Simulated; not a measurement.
Results of a calculation; reference values are marked as such.
The francium ion Fr2+, configuration [Hg] 6p5.

Level of theory: scalar-relativistic Kohn-Sham, LDA (Slater exchange, VWN5 correlation), spin-polarised, spherical densities, finite nucleus; open shells are filled with parallel spins first (spin-orbit coupling, left out, can overturn this in heavy ions); Fermi nuclear charge, rms radius 5.6951 fm (a radial shooting solver on a logarithmic mesh with Libxc functionals).

Energy parts (eV):
| part | energy |
|---|---|
| total | -659468.11 |
| kinetic | 758348.96 |
| electron-nucleus | -1654773.11 |
| Hartree | 248246.07 |
| exchange-correlation | -11290.03 |

Orbitals (lengths in bohr, moments of r in powers of bohr; r(90%) holds 90 % of the orbital's charge):
| orbital | occ. | eigenvalue (eV) | <r> | r(90%) |
|---|---|---|---|---|
| 1s up | 1 | -101248.5 | 0.01481 | 0.0273 |
| 1s down | 1 | -101248.4 | 0.01481 | 0.0273 |
| 2s up | 1 | -18539.26 | 0.06226 | 0.0970 |
| 2s down | 1 | -18539.25 | 0.06226 | 0.0970 |
| 2p up | 3 | -15688.74 | 0.05720 | 0.0935 |
| 2p down | 3 | -15688.72 | 0.05720 | 0.0935 |
| 3s up | 1 | -4585.314 | 0.1606 | 0.236 |
| 3s down | 1 | -4585.295 | 0.1606 | 0.236 |
| 3p up | 3 | -3781.558 | 0.1636 | 0.245 |
| 3p down | 3 | -3781.537 | 0.1636 | 0.245 |
| 3d up | 5 | -3020.440 | 0.1484 | 0.230 |
| 3d down | 5 | -3020.421 | 0.1484 | 0.230 |
| 4s up | 1 | -1120.824 | 0.3505 | 0.502 |
| 4s down | 1 | -1120.794 | 0.3505 | 0.502 |
| 4p up | 3 | -857.5463 | 0.3754 | 0.543 |
| 4p down | 3 | -857.5143 | 0.3754 | 0.543 |
| 4d up | 5 | -571.5632 | 0.3916 | 0.581 |
| 4d down | 5 | -571.5283 | 0.3916 | 0.581 |
| 4f up | 7 | -260.8919 | 0.3972 | 0.622 |
| 4f down | 7 | -260.8549 | 0.3972 | 0.622 |
| 5s up | 1 | -237.9869 | 0.7494 | 1.06 |
| 5s down | 1 | -237.9084 | 0.7494 | 1.06 |
| 5p up | 3 | -159.8747 | 0.8471 | 1.21 |
| 5p down | 3 | -159.7861 | 0.8469 | 1.21 |
| 5d up | 5 | -73.9573 | 1.033 | 1.52 |
| 5d down | 5 | -73.7983 | 1.032 | 1.52 |
| 6s up | 1 | -44.4164 | 1.733 | 2.47 |
| 6s down | 1 | -43.8673 | 1.730 | 2.47 |
| 6p up | 3 | -27.3294 | 2.143 | 3.09 |
| 6p down | 2 | -26.7360 | 2.148 | 3.11 |

The highest occupied level is 6p down at -26.736 eV. Summed over all electrons, <r^2> = 56.95 bohr^2, which gives a Langevin (diamagnetic) susceptibility term of -45.1 x 10^-6 cm^3/mol.

The run behind this took 0.28 s of wall time on one thread (processor not recorded).
